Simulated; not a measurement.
Task: Spin polarisation of the 5f12 shell in Fm. Start: [Rn] 5f(up 6, down 6) 7s2; electrons of 5f are moved from spin down to spin up, other shells keep equal spins. All-electron calculation, non-relativistic Kohn-Sham, r2SCAN, spin-polarised, spherical densities, point nucleus; meta-GGA in the generalised Kohn-Sham scheme. Program: a radial shooting solver on a logarithmic mesh with Libxc functionals. Estimate the energy gained and the exchange splitting at a moment of 2 Bohr magnetons.

Result: At moment 2 the spin-polarisation energy is -0.843 eV and the 5f exchange splitting 1.686 eV, that is 0.843 eV per Bohr magneton; E = -I m^2/4 would give I = 0.843 eV.

Timing: of two timed runs behind this, the shorter needed 0.26 s of wall time and the longer 0.27 s, on one thread (processor not recorded).
